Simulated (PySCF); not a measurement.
Input and output

Dy(HCOO)3 (singlet in the valence; each metal's 4f electrons, 9 of them, lie in its core potential, out of spins and levels). PySCF 2.14.0, RKS PBE0, Dy lcecp-1-SVP with ECP55, O def2-SVP, C def2-SVP, H def2-SVP; non-relativistic Hamiltonian with scalar-relativistic core potentials where named; density fitting; no spin-orbit coupling. Purpose: finer grid at the relaxed geometry.

```python
mol = gto.M(atom='''
Dy     0.00000    -0.00000     0.00000
O      2.05219     0.24172     1.07103
O      2.05219    -0.24171    -1.07103
C      2.67101     0.00001     0.00000
H      3.78094     0.00001     0.00000
O     -1.23543     1.65639     1.07103
O     -0.81677     1.89810    -1.07103
C     -1.33551     2.31316    -0.00000
H     -1.89048     3.27439    -0.00000
O     -0.81676    -1.89811     1.07103
O     -1.23542    -1.65640    -1.07103
C     -1.33550    -2.31316     0.00000
H     -1.89046    -3.27440     0.00000''',
    basis={'Dy': 'lcecp-1-SVP', 'O': 'def2-SVP', 'C': 'def2-SVP', 'H': 'def2-SVP'},
    ecp={'Dy': 'lcecp-1-SVP'},
    charge=0, spin=0)
mf = dft.RKS(mol, xc='PBE0')
mf.grids.atom_grid = (75, 302)  # f atoms: unpruned, at least (60, 302)
mf = mf.density_fit()  # fitting sets: Dy AutoAux, O def2-universal-JKFIT, C def2-universal-JKFIT, H def2-universal-JKFIT
mf.conv_tol = 1e-09; mf.max_cycle = 55
mf.kernel(dm0)  # dm0: converged density of the relaxed state
mf.nuc_grad_method().kernel()
```

Run from Python with OMP_NUM_THREADS=4; the lines above give its settings. Where DIIS fails, smearing, a level shift and second-order steps follow.
It took 22 s on 4 threads of AMD EPYC 9R45 96-Core Processor (Zen 5) (shared host), with gradient, populations and further properties, from an already converged density.

**Question.** Where do the frontier levels lie, over both spins?

**Answer.** HOMO -9.00 eV, LUMO -0.89 eV. The 4f levels lie in the core potential and are missing.

**Question.** What does the SCF print?

**Answer.** 
```
init E= -603.809305157769
cycle= 1 E= -603.809305151996  delta_E= 5.77e-09  |g|= 0.000218  |ddm|= 0.000298
cycle= 2 E= -603.809305119817  delta_E= 3.22e-08  |g|= 0.000463  |ddm|= 0.00049
cycle= 3 E= -603.809305161007  delta_E= -4.12e-08  |g|= 2.45e-05  |ddm|= 0.000337
cycle= 4 E= -603.809305161117  delta_E= -1.1e-10  |g|= 2.73e-06  |ddm|= 1.87e-05
Extra cycle  E= -603.809305161111  delta_E= 6.37e-12  |g|= 5.98e-06  |ddm|= 6.45e-06
converged SCF energy = -603.809305161111
```

**Question.** What are the Mulliken charges and spins?

**Answer.** 
| atom | charge (e) | spin (e) |
| --- | --- | --- |
| Dy1 | 1.189 | 0.000 |
| O2 | -0.416 | 0.000 |
| O3 | -0.416 | 0.000 |
| C4 | 0.375 | 0.000 |
| H5 | 0.062 | 0.000 |
| O6 | -0.416 | 0.000 |
| O7 | -0.416 | 0.000 |
| C8 | 0.375 | 0.000 |
| H9 | 0.062 | 0.000 |
| O10 | -0.416 | 0.000 |
| O11 | -0.416 | 0.000 |
| C12 | 0.375 | 0.000 |
| H13 | 0.062 | 0.000 |
The spin of the 4f electrons in the core isn't counted.

**Question.** What forces act on the atoms (eV/Å)?

**Answer.** 
```
Dy   0.00  0.00  0.00
O    0.00  0.01  0.02
O    0.00 -0.01 -0.02
C    0.00  0.00  0.00
H    0.00  0.00  0.00
O   -0.01 -0.01  0.02
O    0.01  0.00 -0.02
C    0.00  0.00  0.00
H    0.00  0.00  0.00
O    0.01  0.00  0.02
O   -0.01  0.01 -0.02
C    0.00  0.00  0.00
H    0.00  0.00  0.00
```
Forces carry noise of the integration grid, about 0.01 to 0.03 eV/Å.

An lcecp potential fixes the number of 4f electrons, so in runs with it no electron can move into or out of that shell.
